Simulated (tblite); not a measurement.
Species: C₅H₁₀F₂OSi.
Structure used (GFN2-xTB), in Å, numbered top down from 1:
```xyz
19
C5H10F2OSi angstrom
C      2.4580   -0.4499    0.1743
C      1.0229   -0.1972   -0.2712
C      0.5351    1.1896    0.1619
Si    -1.3084    1.4247   -0.2524
C     -1.9466   -0.2473    0.4394
F     -3.2660   -0.5083    0.1191
C     -1.0603   -1.3627   -0.1124
F     -1.1322   -1.3418   -1.4960
O      0.2460   -1.2637    0.2950
H      2.5267   -0.3765    1.2563
H      2.7679   -1.4470   -0.1248
H      3.1213    0.2816   -0.2784
H      0.9648   -0.2746   -1.3656
H      0.6948    1.2904    1.2378
H      1.1604    1.9371   -0.3239
H     -1.5696    1.4874   -1.6882
H     -1.9186    2.5235    0.4952
H     -1.8874   -0.2997    1.5326
H     -1.4188   -2.3564    0.1937
```

Level: GFN2-xTB in tblite, geometry and Hessian alike; calculated harmonic values, unscaled, isolated species. This tight-binding method is rough: wavenumbers can miss measured ones by several per cent, in bad cases by 10 to 20. Modes of hydrogen on silicon can be 10 to 20 % off. One conformer, not necessarily the lowest.

Harmonic wavenumbers (cm⁻¹): 72.1, 124.2, 162.5, 189.7, 197.6, 247.1, 263.0, 312.2, 367.4, 417.0, 454.3, 485.2, 511.1, 584.9, 633.6, 683.0, 718.2, 758.7, 771.7, 796.9, 853.6, 919.9, 946.7, 1016.5, 1033.8, 1054.3, 1084.7, 1119.2, 1141.1, 1175.1, 1183.1, 1237.6, 1264.9, 1282.0, 1297.1, 1327.1, 1330.3, 1398.2, 1458.3, 1472.6, 1490.0, 2287.1, 2306.3, 2888.4, 2907.1, 2918.7, 2968.0, 3004.1, 3046.6, 3048.8, 3054.9.

A = 2115, B = 1120, C = 868.2 MHz; mass 152.047 u (most abundant isotopes); point group C1, symmetry number 1.

What is the zero-point energy?

½Σν̃ = 31133 cm⁻¹ = 372.44 kJ/mol.

Entropy at 298.15 K, 1 bar (ideal gas, RRHO, classical rotation)?

Translation 171.52, rotation 123.16, vibration 109.65: S = 404.3 J/(mol K).

And Cp and H(298.15 K) − H(0)?

Cp = 168.23 J/(mol K), of which vibrations give 134.98 (their classical limit is 51 R = 424.0); H(298.15 K) − H(0) = 28.83 kJ/mol without the zero-point energy, 18.92 from vibrations.

How do the functions run with temperature in this model?

| T (K) | S (J/(mol K)) | Cp (J/(mol K)) | H − H(0) (kJ/mol) | G − H(0) (kJ/mol) | ln q(vib) |
| --- | --- | --- | --- | --- | --- |
| 150 | 315.8 | 97.6 | 9.14 | -38.22 | 1.96 |
| 250 | 376.8 | 145.3 | 21.28 | -72.91 | 4.34 |
| 400 | 460.2 | 213.0 | 48.31 | -135.77 | 8.21 |
| 600 | 560.0 | 279.3 | 98.01 | -238.02 | 13.47 |
| 900 | 685.9 | 340.2 | 191.77 | -425.57 | 21.01 |

q(vib) and H(0) count from the zero-point level.

Blend soft modes into free rotors: weight 1/[1 + (100 cm⁻¹/ν̃)⁴] for the oscillator and the rest for a rotor with moment μB/(μ + B), μ = h/(8π²ν), B = 10⁻⁴⁴ kg m². What vibrational entropy results?

106.17 J/(mol K) in place of 109.65, which changes −T·S at 298.15 K by +1.04 kJ/mol.

Which modes carry the vibrational entropy at 298.15 K?

72.1 cm⁻¹: 17.13; 124.2 cm⁻¹: 12.69; 162.5 cm⁻¹: 10.55; 189.7 cm⁻¹: 9.33; 197.6 cm⁻¹: 9.02; 247.1 cm⁻¹: 7.33 J/(mol K); the other 45 give 43.59 together.

What must be added to the electronic energy to get the Gibbs energy at 298.15 K and 1 bar?

ZPE + [H(298.15 K) − H(0)] − T·S = 372.44 + 28.83 − 120.55 = 280.72 kJ/mol.

Hindered rotation and anharmonicity are outside this model. Other conformers, if any are populated, would add a mixing term that is left out. The structure is chiral; the term R ln 2 for an equal mix with its mirror image is left out.

Time: 0.78 s wall. Hardware: Arm Neoverse V1, one thread, on a shared host. The figure is for the frequency step alone.
